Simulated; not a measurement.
Ac26+, 63 electrons, occupied as [Kr] 4d10 4f14 5s2 5p1.

Method: scalar-relativistic Kohn-Sham, PBE, spin-unpolarised, spherical densities, point nucleus; computed with a radial shooting solver on a logarithmic mesh with Libxc functionals.

Energy parts (hartree):
total: -25423.1313
kinetic: 29582.1486
electron-nucleus: -62490.0526
Hartree: 7903.9045
exchange-correlation: -419.1318

Orbitals (lengths in bohr, moments of r in powers of bohr):
orbital  occ.  eigenvalue (hartree)      <r>
1s          2             -3962.264  0.01431
2s          2             -751.8747  0.06014
2p          6             -635.1279  0.05560
3s          2             -205.6830   0.1550
3p          6             -172.9808   0.1585
3d         10             -143.3271   0.1439
4s          2             -68.77614   0.3355
4p          6             -57.99464   0.3590
4d         10             -46.70775   0.3710
4f         14             -34.59641   0.3649
5s          2             -31.26154   0.6582
5p          1             -27.43981   0.7130

The highest occupied level is 5p at -746.68 eV. Summed over all electrons, <r^2> = 6.912 bohr^2, which gives a Langevin (diamagnetic) susceptibility term of -5.47 x 10^-6 cm^3/mol. The density falls to 0.001 e/bohr^3 at r = 1.47 bohr. For comparison, the ionisation energy in NIST's Atomic Spectra Database is 820 eV (theoretical). In exact Kohn-Sham theory the highest level is minus the ionisation energy, but local and semilocal functionals leave it too shallow, through self-interaction and a potential that decays too fast; potentials with the right tail come closer.

Beside tabulated values, note that spin-unpolarised runs miss the spin-polarisation part of the exchange energy of open shells, and scalar-relativistic runs lack spin-orbit coupling.

The calculation behind this took 0.15 s on one thread (processor not recorded).
